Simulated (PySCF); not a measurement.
## Computed structure and properties of Ac(NH2)3

System: Ac(NH2)3 (singlet); start: displaced along the imaginary mode (D3). Method: PySCF 2.14.0, RKS r2SCAN, Ac Stuttgart RSC 1997 with ECP60, N def2-SVP, H def2-SVP; non-relativistic Hamiltonian with scalar-relativistic core potentials where named; density fitting; no spin-orbit coupling.

Input of the relaxation:

```python
mol = gto.M(atom='''
Ac     0.00000     0.00000    -0.00000
N      2.41118    -0.00002    -0.00000
H      3.04967    -0.25003     0.80181
H      3.04967     0.24997    -0.80181
N     -1.20557     2.08815     0.00000
H     -1.30831     2.76610     0.80181
H     -1.74132     2.51611    -0.80181
N     -1.20561    -2.08813    -0.00000
H     -1.74136    -2.51608     0.80181
H     -1.30835    -2.76608    -0.80181''',
    basis={'Ac': 'Stuttgart RSC 1997', 'N': 'def2-SVP', 'H': 'def2-SVP'},
    ecp={'Ac': 'Stuttgart RSC 1997'},
    charge=0, spin=0)
mf = dft.RKS(mol, xc='R2SCAN')
mf.grids.atom_grid = (50, 194)  # f atoms: unpruned, at least (60, 302)
mf = mf.density_fit()  # fitting sets: Ac AutoAux, N def2-universal-JKFIT, H def2-universal-JKFIT
mf.conv_tol = 1e-08; mf.max_cycle = 55
mf.kernel(dm0)  # dm0: converged density of the start geometry
# quasi-Newton relaxation in Cartesian coordinates to a largest gradient under 0.00045 Eh/bohr, steps kept in the point group
```

Run from Python with OMP_NUM_THREADS=4; the lines above give its settings. Where DIIS fails, smearing, a level shift and second-order steps follow.
It took 2.9 min on 4 threads of Arm Neoverse V1, with other jobs on the host, from the converged density of the start.

Course of the relaxation:

```tsv
step	energy above end (eV)	largest force component within the symmetry (eV/Å)
0	0.8175	1.082
1	0.6484	0.118
2	0.5579	0.275
3	0.5122	0.510
4	0.4666	0.739
5	0.3819	0.833
6	0.2739	0.359
7	0.2044	0.815
13	0.0102	0.052
14	0.0029	0.170
15	0.0008	0.034
16	0.0002	0.016
17	0.0000	0.006
18	0.0000	0.002
```
(The steps between are left out.)

Relaxed geometry (D3h):

```xyz
10

Ac    0.0000    0.0000    0.0000
N     2.3822    0.0000    0.0000
H     3.0124   -0.8077   -0.0002
H     3.0125    0.8076    0.0002
N    -1.1911    2.0630    0.0000
H    -0.8067    3.0127   -0.0002
H    -2.2057    2.2050    0.0002
N    -1.1911   -2.0630    0.0000
H    -2.2057   -2.2050   -0.0002
H    -0.8068   -3.0127    0.0002
```

| contact | Å |
| --- | --- |
| Ac1–N2 (NH2) | 2.382 |
| Ac1–N5 (NH2) | 2.382 |
| Ac1–N8 (NH2) | 2.382 |

On the finer grid (75, 302):

```
HOMO                                                          : -4.78 eV
LUMO                                                          : -1.43 eV
Dipole about the centre of mass                               : 0.00 D
Set of Mulliken populations of Ac1 outside the core potential : s 4.20, p 12.18, d 11.36, f 0.42
D3(BJ) dispersion energy (not in the energies)                : -0.050 eV
```

```csv
atom,Mulliken (e),Löwdin (e),spin (e)
Ac1,0.83,0.34,0.00
N2,-0.53,-0.26,0.00
H3,0.12,0.07,0.00
H4,0.12,0.07,0.00
N5,-0.53,-0.26,0.00
H6,0.12,0.07,0.00
H7,0.12,0.07,0.00
N8,-0.53,-0.26,0.00
H9,0.12,0.07,0.00
H10,0.12,0.07,0.00
```

No frequency check is given for this geometry.

Taking off one NH2 (charge -1, singlet; the rest: singlet) in vacuum, both parts rigid, costs 9.94 eV; the small basis without counterpoise inflates it. Most of it is the attraction of opposite charges; other ways to part are cheaper, and one spin state was tried for the rest.

Rigid scan of NH2 along the line from its metal:

(distance to N2 (Å), energy (eV)): (2.08, 0.759), (2.18, 0.297), (2.28, 0.065), (2.38, 0.000), (2.48, 0.054), (2.58, 0.192), (2.78, 0.609), (3.08, 1.372), (3.48, 2.358)

One start shape was tried, so this needn't be the lowest isomer.
